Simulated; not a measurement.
The uranium ion U+, 91 electrons, occupied as [Rn] 5f3 6d2 (not the ground configuration). All-electron calculation, non-relativistic Kohn-Sham, LDA (Slater exchange, Perdew-Wang correlation), spin-polarised, spherical densities, point nucleus; open shells are filled with parallel spins first (spin-orbit coupling, left out, can overturn this in heavy ions); relativity is left out, which matters for an element this heavy. Program: a radial shooting solver on a logarithmic mesh with Libxc functionals.

Local quantities along the radius. ELF = 1/(1 + alpha^2) is the electron localisation function; alpha = (tau - tau_W)/tau_unif compares the Pauli kinetic energy density with that of the uniform gas (summed over spins); 4 pi r^2 rho is in e/bohr; -r V(r) is the screened charge that the Kohn-Sham potential of spin up presents (atomic units).

r (bohr),ELF,alpha,4 pi r^2 rho,-r V(r)
0.001387,0.999,0.02838,10.51,91.19
0.001628,0.999,0.03013,13.85,91.05
0.001895,0.999,0.03219,17.88,90.89
0.002224,0.999,0.03493,23.17,90.70
0.002589,0.999,0.03825,29.37,90.48
0.003038,0.998,0.04278,37.25,90.22
0.003537,0.998,0.04845,46.08,89.93
0.00415,0.997,0.05646,56.72,89.58
0.004832,0.996,0.06690,67.90,89.18
0.00567,0.993,0.08241,80.30,88.71
0.006601,0.989,0.1037,92.00,88.18
0.007746,0.982,0.1373,103.2,87.55
0.009018,0.966,0.1862,111.8,86.86
0.01058,0.933,0.2676,117.6,86.04
0.01232,0.867,0.3909,119.4,85.14
0.01446,0.739,0.5941,117.8,84.07
0.01697,0.560,0.8866,114.0,82.86
0.01975,0.410,1.200,111.1,81.56
0.02318,0.337,1.404,111.9,80.02
0.02698,0.359,1.336,118.9,78.39
0.03166,0.468,1.067,133.1,76.48
0.03686,0.599,0.8176,150.1,74.46
0.04326,0.691,0.6681,165.3,72.11
0.05036,0.703,0.6506,171.2,69.67
0.0591,0.626,0.7732,166.0,66.87
0.0688,0.491,1.018,154.8,63.99
0.08074,0.390,1.250,146.4,60.74
0.09399,0.418,1.180,149.1,57.46
0.1103,0.553,0.8982,160.4,53.81
0.1284,0.661,0.7156,166.0,50.20
0.1507,0.651,0.7327,154.4,46.27
0.1754,0.494,1.012,130.3,42.45
0.2059,0.333,1.417,110.4,38.37
0.2397,0.390,1.252,110.1,34.50
0.2812,0.604,0.8097,120.9,30.50
0.3274,0.720,0.6243,120.1,26.86
0.3842,0.681,0.6840,96.85,23.31
0.4509,0.455,1.095,64.54,20.09
0.5249,0.266,1.661,44.28,17.31
0.616,0.384,1.268,38.46,14.65
0.7171,0.643,0.7445,37.74,12.36
0.8415,0.697,0.6597,32.44,10.20
0.9796,0.551,0.9021,23.55,8.421
1.15,0.340,1.395,15.49,6.830
1.338,0.311,1.488,11.40,5.579
1.571,0.486,1.029,9.398,4.508
1.828,0.648,0.7367,7.702,3.692
2.146,0.665,0.7099,5.492,3.025
2.498,0.552,0.9018,3.439,2.554
2.931,0.352,1.357,1.837,2.194
3.412,0.191,2.059,0.9241,1.945
4.005,0.096,3.071,0.4217,1.748
4.662,0.048,4.455,0.1883,1.599
5.471,0.019,7.112,0.07209,1.463
6.369,0.006,12.70,0.02447,1.347
7.474,0.001,28.00,0.006175,1.239
8.701,0.000,72.23,0.001266,1.154
10.21,0.000,247.2,0.0001695,1.087

On this mesh the ELF has minima near r = 0.023, 0.081, 0.21, 0.52, 1.3 bohr, which separate the shells, and maxima near 0.050 (0.70), 0.13 (0.66), 0.33 (0.72), 0.84 (0.70), 2.1 (0.66).

Self-consistent cycle (total energy in hartree, residual of the potential): 1: -25656.84464, 4e+00; 2: -25657.99901, 3e+00; 3: -25658.26702, 7e-01; 4: -25658.27296, 7e-02; 5: -25658.27331, 3e-02; 6: -25658.27342, 5e-04; 7: -25658.27342, 1e-04; 8: -25658.27342, 7e-06; 9: -25658.27342, 7e-06; 10: -25658.27342, 9e-07; 11: -25658.27342, 2e-07; 12: -25658.27342, 3e-08; 13: -25658.27342, 1e-08.

The calculation behind this took 0.24 s (wall time) on one thread of Arm Neoverse V2. The host was shared with other jobs, which can slow a run.
